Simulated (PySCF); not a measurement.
Al(F)(Me)2(OH2) (C2H8AlFO), SMILES O.[CH3][Al]([CH3])[F] (of its parts, which are bonded in the computed structure), neutral, multiplicity 1.

The structure is a stationary point at B3LYP-D3(BJ)/def2-SVP. The structure was generated by enumeration; whether it is a known compound was not checked.

The numbers are results of PBE/def2-TZVP (PySCF), not measurements.

The molecule is in vacuum.

| Quantity | Result |
|---|---|
| total energy | -498.32864 hartree |
| highest occupied level | -5.99 eV |
| lowest empty level | -1.15 eV |
| orbital gap | 4.85 eV |
| dipole moment | 3.60 D |
| quadrupole, principal values (traceless, Buckingham form, about the centre of nuclear charge) | -7.95, -4.81, 12.76 D·Å |
| mean static polarisability | 58.5 bohr³ (8.67 Å³) |
| polarisability, principal values | 52.3, 57.8, 65.4 bohr³ |
